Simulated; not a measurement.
Values are calculated unless marked as measured or tabulated.
Problem. All-electron atom: Bk3+ in [Rn] 5f8 (the NIST ground configuration). Level of theory: Dirac Kohn-Sham, PBE, spin-unpolarised, spherical densities, finite nucleus; open shells fill j = l - 1/2 first; Fermi nuclear charge, rms radius 5.82 fm (estimated from 0.836 A^(1/3) + 0.57 fm) (a radial shooting solver on a logarithmic mesh with Libxc functionals).

Spin-orbit splittings of the eigenvalues, e(l+1/2) - e(l-1/2), with zeta = 2 splitting/(2l+1) and mean radii in bohr:

shell  occ.  splitting (eV)  zeta (eV)  <r> j=l-1/2  <r> j=l+1/2
2p        6               ?          ?      0.04177      0.05270
3p        6            1167      778.0       0.1271       0.1467
3d       10           229.3      91.74       0.1260       0.1317
4p        6           312.3      208.2       0.2909       0.3287
4d       10           56.34      22.54       0.3234       0.3344
4f       14           15.33      4.380       0.3190       0.3243
5p        6           78.55      52.37       0.6219       0.7019
5d       10           11.72      4.688       0.7731       0.8008
5f        8           1.567     0.4478        1.151        1.183
6p        6           12.96      8.637        1.459        1.693
6d        0           1.022     0.4088        2.333        2.428

Estimate the 2p splitting.

Solution. 4996 eV (zeta = 3331 eV).

The run behind this took 0.24 s on one thread (processor not recorded).
